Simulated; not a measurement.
These are the eigenvalues of the occupied orbitals of an atom or ion with whole-number occupations (eV). Method: Dirac Kohn-Sham, PBE, spin-unpolarised, spherical densities, finite nucleus; Fermi nuclear charge, rms radius of each element as measured or else 0.836 A^(1/3) + 0.57 fm; computed with a radial shooting solver on a logarithmic mesh with Libxc functionals.

orbital  eigenvalue
1s1/2     -153435.4
2s1/2     -30125.41
2p1/2     -29227.15
2p3/2     -22397.98
3s1/2     -8008.005
3p1/2     -7583.371
3p3/2     -5964.162
3d3/2     -5297.556
3d5/2     -4994.147
4s1/2     -2304.925
4p1/2     -2104.269
4p3/2     -1658.351
4d3/2     -1342.914
4d5/2     -1265.177
4f5/2     -850.0136
4f7/2     -828.0032
5s1/2     -679.4388
5p1/2     -594.2717
5p3/2     -473.6042
5d3/2     -347.8311
5d5/2     -329.5089
6s1/2     -229.2664
6p1/2     -198.7870
5f5/2     -184.0558
5f7/2     -180.4589
6p3/2     -170.1946

Which element is it, and in what charge state? The configuration may be excited. Open shells, if any, fill j = l - 1/2 first.

Answer. Z = 103, lawrencium, charge +10: Lr10+ in [Rn] 5f7. The list shows which subshells hold electrons but not how many an open one holds; the 1s level, -5638.6 hartree, gives Z - s = 106.2 by -(Z - s)^2/2, which with screening and relativity narrows Z to a few neighbours, and the depths of the outer levels then fix element, charge and occupations together.

The calculation behind this took 0.15 s of wall time on one thread (processor not recorded).
